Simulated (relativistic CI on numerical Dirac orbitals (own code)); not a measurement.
Computed by Dirac-Coulomb-Breit CI, orbitals from a KLI potential per configuration, model QED, unscaled Slater integrals (own radial code, finite nucleus).

Configurations in the expansion (outside the closed core [Kr] 4d10): 4f¹⁴5s²5p⁶, 4f¹⁴5s²5p⁵5d, 4f¹⁴5s5p⁶5d, 4f¹⁴5s²5p⁵5f, 4f¹⁴5s5p⁶5f, 4f¹⁴5s²5p⁵5g, 4f¹⁴5s²5p⁵6s, 4f¹⁴5s5p⁶5g, 4f¹⁴5s²5p⁵6p, 4f¹³5s²5p⁶5d, 4f¹⁴5s²5p⁵6d, 4f¹⁴5s5p⁶6s, 4f¹⁴5s5p⁶6p, 4f¹⁴5s²5p⁵7s, 4f¹⁴5s²5p⁵6f, 4f¹⁴5s²5p⁵7p, 4f¹⁴5p⁶5d², 4f¹⁴5p⁵5d³, 4f¹⁴5p⁵5d²5f, 4f¹⁴5p⁵5d²5g, 4f¹⁴5p⁵5d²6s, 4f¹⁴5p⁶5f², 4f¹⁴5p⁵5d5f², 4f¹⁴5p⁵5f³, 4f¹⁴5p⁵5f²5g, 4f¹⁴5p⁵5f²6s, 4f¹⁴5p⁶5g², 4f¹⁴5p⁵5d5g², 4f¹⁴5p⁵5f5g², 4f¹⁴5p⁵5g³, 4f¹⁴5p⁵5g²6s. Double excitations out of closed p, d and f shells are left out; levels of such configurations are missing from the list, as are those of other unlisted configurations, and high levels can miss mixing partners. These lack a partner that the ground configuration has and come out too high: 4f¹⁴5s²5p⁵6p, 4f¹³5s²5p⁶5d, 4f¹⁴5s²5p⁵6d, 4f¹⁴5s²5p⁵7s, 4f¹⁴5s²5p⁵6f.

At this charge energies of transitions that change n are usually good to better than 1 %, and those within a shell (Δn = 0) to a few per cent.

Outline of the computed level scheme of Th XXIII. Lowest level of each configuration: 4f¹⁴5s²5p⁶ ¹S0 at 0.000 eV; 4f¹⁴5s²5p⁵5d ³P°0 at 89.944 eV; 4f¹⁴5s5p⁶5d ³D1 at 209.936 eV; 4f¹⁴5s²5p⁵6s ³P°2 at 217.555 eV; 4f¹⁴5s²5p⁵5f ³G4 at 222.215 eV; 4f¹⁴5s²5p⁵6p ³P1 at 245.474 eV; 4f¹³5s²5p⁶5d ³P°2 at 291.455 eV.

Some strong electric-dipole decays among the lowest 45 levels: 4f¹⁴5s²5p⁵5d ¹P°1 → 4f¹⁴5s²5p⁶ ¹S0 (1.7e+12 s⁻¹); 4f¹⁴5s²5p⁵6s ¹P°1 → 4f¹⁴5s²5p⁶ ¹S0 (6.6e+11 s⁻¹); 4f¹⁴5s²5p⁵5f ³D1 → 4f¹⁴5s²5p⁵5d ³P°1 (6.4e+11 s⁻¹); 4f¹⁴5s²5p⁵5f ³D3 → 4f¹⁴5s²5p⁵5d ³P°2 (5.9e+11 s⁻¹); 4f¹⁴5s²5p⁵5f ³G3 → 4f¹⁴5s²5p⁵5d ³F°2 (5.8e+11 s⁻¹); 4f¹⁴5s²5p⁵5f ³G4 → 4f¹⁴5s²5p⁵5d ³F°3 (5.6e+11 s⁻¹); 4f¹⁴5s²5p⁵5d ³D°1 → 4f¹⁴5s²5p⁶ ¹S0 (5.5e+11 s⁻¹); 4f¹⁴5s²5p⁵5f ³G4 → 4f¹⁴5s²5p⁵5d ³F°3 (5.3e+11 s⁻¹).

LS names give the leading component of a level, which can be under half, so a name can repeat, a term be missing and a line seem to break the LS rules.

Time and hardware: the run behind this took 4.6 s of wall time on one thread of Intel Xeon 6975P-C (Granite Rapids). The host was shared with other jobs.
